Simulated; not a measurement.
Reactions of `CO[Si](C)(F)[SeH]`.

Isolated molecules relaxed with PBE0-D4/def2-TZVP; ΔE leaves out vibrations. CBS: MP2 limit from def2 TZ/QZ plus the TZ coupled-cluster correction, frozen cores. This one scheme is used for every species. Functionals use def2-TZVPP. Triplets are unrestricted, without spin–orbit coupling. For Ge, Se outer-core shells are correlated without core-valence functions, which leaves a few kJ/mol of doubt a bond. Scalar relativity is left out up to krypton. One conformer a species, not always the lowest. Close contacts that the SMILES don't draw, and that count in the energies: Se···Al 2.72 Å in `[OH][AlH][CH2][SeH]`.

```csv
reaction,B2PLYP (eV),r2SCAN-D4 (eV),CCSD(T)/CBS(def2) (eV)
`CO[Si](C)(F)[SeH]` + H₂ → `CO[SiH](C)F` + H₂Se,0.36,0.50,0.48
`CO[Si](C)(F)[SeH]` + `OPO` → `OP(O)[SeH]` + `CO[SiH](C)F`,0.31,0.27,0.38
`CO[Si](C)(F)[SeH]` + `[CH3][AlH][OH]` → `[OH][AlH][CH2][SeH]` + `CO[SiH](C)F`,1.02,1.05,1.04
`CO[Si](C)(F)[SeH]` + `FC1C=N1` → `FC1([SeH])C=N1` + `CO[SiH](C)F`,1.13,1.19,1.21
`CO[Si](C)(F)[SeH]` + `[OH][GeH]([F])[F]` → `CO[Si](C)(O)F` + `[F][GeH]([F])[SeH]`,-0.72,-0.70,-0.66
`CO[Si](C)(F)[SeH]` + `C#CN` → `C#CNC` + `CO[SiH](F)[SeH]`,0.81,0.89,0.87
`CO[Si](C)(F)[SeH]` + `CC[Si]O` → `CC[Si]OC` + `CO[SiH](F)[SeH]`,1.12,1.19,1.18
`CO[Si](C)(F)[SeH]` → `[CH2]` (triplet) + `CO[SiH](F)[SeH]`,4.95,4.87,5.08
`CO[Si](C)(F)[SeH]` + H₂ → `CO[SiH](F)[SeH]` + CH₄,-0.23,-0.12,-0.14
`CO[Si](C)(F)[SeH]` + `C=NC` → `C=NC[SeH]` + `CO[SiH](C)F`,1.07,1.17,1.14
```

Largest T1 diagnostic: 0.013, for `CC[Si]OC`.

Wall-clock times of runs on species here (2 to 13 atoms): PBE0-D4/def2-TZVPP single point (22 runs), 0.05 to 8 s each on 2 to 4 threads, plus one NVIDIA H100 GPU for 2 of the runs; PBE0-D4/def2-TZVP vibrational analysis (20 runs), 0.15 s to 2.8 min each on 2 to 4 threads. They ran on various AMD EPYC, Arm Neoverse and Intel Xeon processors (where recorded). Some hosts and some GPUs were shared, and the program was a development build.
